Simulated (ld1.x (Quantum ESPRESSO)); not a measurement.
**einsteinium RRKJ: all-electron and pseudo phase curves**

```json
{"Element": "Es", "Generator": "ld1.x (Quantum ESPRESSO) 7.5", "Type": "norm-conserving RRKJ (Kleinman–Bylander form)", "Functional": "PBE", "Relativity": "fully relativistic", "Frozen core": "[Xe] 4f14 5d10", "Valence charge": "21", "Reference configuration": "5f10.5 6s2 6p6 6d0.5 7s2 7p0", "Partial waves": "6s (bound): rc 1.80 bohr; 6d (bound): rc 2.55 bohr; 5f (bound): rc 1.25 bohr; 6p (bound): rc 1.90 bohr", "Local potential": "the p channel", "Core correction": "none", "rho0": "0.02"}
```

Open shells are filled in proportion to 2j + 1 (rel_dist='average').

Occupied shells without a wave of their own: 7s. They enter only through the test configuration that unscreens the potential.

The phase is arctan(r·u′/u) with u = r·R(r), unwrapped; energies in Ry, scanned from -6 to 5 Ry. A pole is an energy at which the radial function vanishes at the test radius. The pseudo phase is shifted by a multiple of π to meet the all-electron one at the reference energy, and phase errors are pseudo minus all-electron; the curves can meet again beyond the range given. Levels narrower than the energy grid can be missing from the lists of poles.

```json
{"channel": "s", "radius (bohr)": "2.75", "reference energy (Ry)": "-4.40", "poles, all-electron": "-4.35, 2.92", "poles, pseudo": "-4.35, 2.23", "unbroken range about the reference energy with phases within 0.05 rad": "below -0.8", "phase error 1 Ry above the reference energy (rad)": "-0.001"}
{"channel": "p1/2", "radius (bohr)": "2.75", "reference energy (Ry)": "-2.73", "poles, all-electron": "-2.60, 4.18", "poles, pseudo": "-1.71, 4.58", "unbroken range about the reference energy with phases within 0.05 rad": "not even at the reference energy", "phase error 1 Ry above the reference energy (rad)": "-2.914"}
{"channel": "p3/2", "radius (bohr)": "2.75", "reference energy (Ry)": "-1.69", "poles, all-electron": "-1.35", "poles, pseudo": "-1.71, 4.58", "unbroken range about the reference energy with phases within 0.05 rad": "not even at the reference energy", "phase error 1 Ry above the reference energy (rad)": "-0.067"}
{"channel": "d3/2", "radius (bohr)": "2.75", "reference energy (Ry)": "-0.11", "poles, all-electron": "1.08", "poles, pseudo": "1.08", "unbroken range about the reference energy with phases within 0.05 rad": "below 3.3", "phase error 1 Ry above the reference energy (rad)": "-0.001"}
{"channel": "d5/2", "radius (bohr)": "2.75", "reference energy (Ry)": "-0.08", "poles, all-electron": "1.29", "poles, pseudo": "1.28", "unbroken range about the reference energy with phases within 0.05 rad": "below 3.4", "phase error 1 Ry above the reference energy (rad)": "-0.002"}
{"channel": "f5/2", "radius (bohr)": "2.75", "reference energy (Ry)": "-0.56", "poles, all-electron": "-0.50, 4.61", "poles, pseudo": "-0.50, 4.85", "unbroken range about the reference energy with phases within 0.05 rad": "below 1.7", "phase error 1 Ry above the reference energy (rad)": "+0.002"}
{"channel": "f7/2", "radius (bohr)": "2.75", "reference energy (Ry)": "-0.43", "poles, all-electron": "-0.35, 4.70", "poles, pseudo": "-0.35, 4.93", "unbroken range about the reference energy with phases within 0.05 rad": "below 1.8", "phase error 1 Ry above the reference energy (rad)": "+0.002"}
```

A Bessel basis up to 400 Ry misses an occupied level by 0.90 Ry, so cutoffs and ghosts were not judged. The potential misses its own reference levels by up to 10.3 eV, so it is not fit for use.

Phases in the d3/2 channel:

```tsv
E (Ry)	all-electron	pseudo
-6.00	1.419	1.419
-5.74	1.415	1.415
-5.48	1.411	1.411
-5.22	1.407	1.407
-4.96	1.402	1.402
-4.70	1.397	1.397
-4.44	1.392	1.392
-4.18	1.386	1.386
-3.92	1.379	1.379
-3.66	1.371	1.371
-3.40	1.363	1.363
-3.14	1.353	1.353
-2.88	1.341	1.341
-2.62	1.328	1.328
-2.36	1.312	1.312
-2.10	1.292	1.292
-1.84	1.267	1.266
-1.58	1.233	1.233
-1.32	1.186	1.186
-1.06	1.115	1.115
-0.80	0.995	0.994
-0.54	0.750	0.750
-0.28	0.160	0.160
-0.02	-0.723	-0.723
0.24	-1.183	-1.183
0.50	-1.381	-1.382
0.76	-1.488	-1.489
1.02	-1.557	-1.558
1.28	-1.608	-1.609
1.54	-1.649	-1.652
1.80	-1.687	-1.691
2.06	-1.724	-1.730
2.32	-1.764	-1.772
2.58	-1.810	-1.821
2.84	-1.867	-1.885
3.10	-1.944	-1.974
3.36	-2.059	-2.115
3.62	-2.248	-2.366
3.88	-2.597	-2.846
4.14	-3.185	-3.519
4.40	-3.765	-3.993
4.66	-4.105	-4.239
4.92	-4.289	-4.376
```

Run time: the calculation behind this took 2.9 s on one thread (processor not recorded).
